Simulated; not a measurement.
Reactions of CH6GeN2, SMILES `N=[C](N)[GeH3]`.

Program: an electronic-structure code. Geometries: PBE0-D4/def2-TZVP. ΔE: electronic, gas phase. CCSD(T)/CBS is the MP2 limit (def2-TZVPP, def2-QZVPP) plus CCSD(T) − MP2 in def2-TZVPP, frozen cores. This one scheme is used for every species. Functionals use def2-TZVPP. def2 core potentials past Kr. For Ge, Se, Te outer-core shells are correlated without core-valence functions, which leaves a few kJ/mol of doubt a bond. Scalar relativity is left out up to krypton. Each species was taken in one conformer, which may not be the lowest.

```
                                                                     reaction  CCSD(T)/CBS(def2) (kJ/mol)
                                    `N=[C](N)[GeH3]` + H₂O → `N=C(N)O` + GeH₄                           0
                `N=[C](N)[GeH3]` + `C=C[Se]CC` → `C=C[Se][GeH3]` + `CCC(=N)N`                           ?
                               `N=[C](N)[GeH3]` + H₂Te → `N=C(N)[TeH]` + GeH₄                           ?
                             `N=[C](N)[GeH3]` + HCl → `N=[C](Cl)[GeH3]` + NH₃                          21
`N=[C](N)[GeH3]` + `O[SiH2]C#C[SiH3]` → `O[SiH2]C#[C][GeH3]` + `N=C(N)[SiH3]`                          10
         `N=[C](N)[GeH3]` + `[SiH3]C1CO1` → `[GeH3][CH]1CO1` + `N=C(N)[SiH3]`                           2
```

**Question.** Fill in the missing values. (Estimate.)

**Answer.** Computed: `N=[C](N)[GeH3]` + `C=C[Se]CC` → `C=C[Se][GeH3]` + `CCC(=N)N`: -95.1 kJ/mol; `N=[C](N)[GeH3]` + H₂Te → `N=C(N)[TeH]` + GeH₄: -3.7 kJ/mol.

Largest T1 diagnostic: 0.014, for `N=C(N)[SiH3]`.

Wall-clock times of runs on species here (2 to 13 atoms): PBE0-D4/def2-TZVPP single point (17 runs), 0.2 to 6 s each on 2 to 4 threads, plus one NVIDIA H100 GPU for one of the runs; PBE0-D4/def2-TZVP vibrational analysis (13 runs), 0.8 s to 4.4 min each on 2 to 4 threads. They ran on various AMD EPYC, Arm Neoverse and Intel Xeon processors (where recorded). Some hosts and some GPUs were shared with other jobs. The program was a development build.
